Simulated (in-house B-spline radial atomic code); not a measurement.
**Po+: [Xe] 4f14 5d10 6s2 6p3**

Computed with a radial B-spline atomic code at the basis-set limit: Dirac-Kohn-Sham LDA VWN5, spherical fractional occupations, Fermi nucleus of rms radius 5.5628 fm.

Screening seen three ways: the hydrogenic charge with the same mean radius, Z_r = [3n² - l(l+1)]/(2<r>), the one with the same energy, Z_e = n√(-2ε), and Slater's rules. Values are occupation-weighted means over j. An effective charge above Z reflects the relativistic contraction of the inner shells.

```
shell  electrons   ε (eV)  <r> (bohr)    Z_r    Z_e  Slater
   1s          2   -92972     0.01555  96.45  82.66   83.70
   2s          2   -16774     0.06472  92.71  70.23   79.85
   2p          6   -14502     0.05904  84.69  65.30   79.85
   3s          2  -4076.8      0.1683  80.23  51.93   72.75
   3p          6  -3418.7      0.1699  73.57  47.55   72.75
   3d         10  -2685.1      0.1552  67.67  42.14   62.85
   4s          2  -953.71      0.3702  64.82  33.49   56.25
   4p          6  -735.05      0.3939  58.39  29.40   56.25
   4d         10  -465.95      0.4148  50.63  23.41   44.85
   4f         14  -181.35      0.4296  41.90  14.60   33.45
   5s          2  -179.93      0.8096  46.32  18.18   26.35
   5p          6   -116.6      0.9173  39.79  14.64   26.35
   5d         10  -41.748       1.175  29.35   8.76   12.85
   6s          2  -25.183       2.015  26.80   8.16    7.30
   6p          3  -13.408       2.605  20.34   5.96    7.30
```

The least bound orbital is 6p3/2 at -12.45 eV, and it is also the most diffuse (<r> = 2.708 bohr).

Spin-orbit splittings of the orbital energies (j = l + 1/2 above j = l - 1/2 when positive): 2p 2454 eV, 3p 551.1 eV, 3d 116.5 eV, 4p 137 eV, 4d 25.57 eV, 4f 5.983 eV, 5p 27.39 eV, 5d 3.473 eV, 6p 2.865 eV.

For the 1s electron the small component carries 10.3 % of the norm, the zero-frequency Breit interaction raises the level by 372.6 eV, self-energy by 244.2 eV, and vacuum polarisation lowers it by 53.71 eV.

The density falls to 0.001 bohr⁻³ at 4.35 bohr; Σ<r²> = 62.415 bohr² gives, by the non-relativistic formula and without the paramagnetism of open shells, a Langevin diamagnetic susceptibility of -49.43×10⁻⁶ cm³/mol.

Run time: the calculation behind this needed 5 s on one thread (processor not recorded).
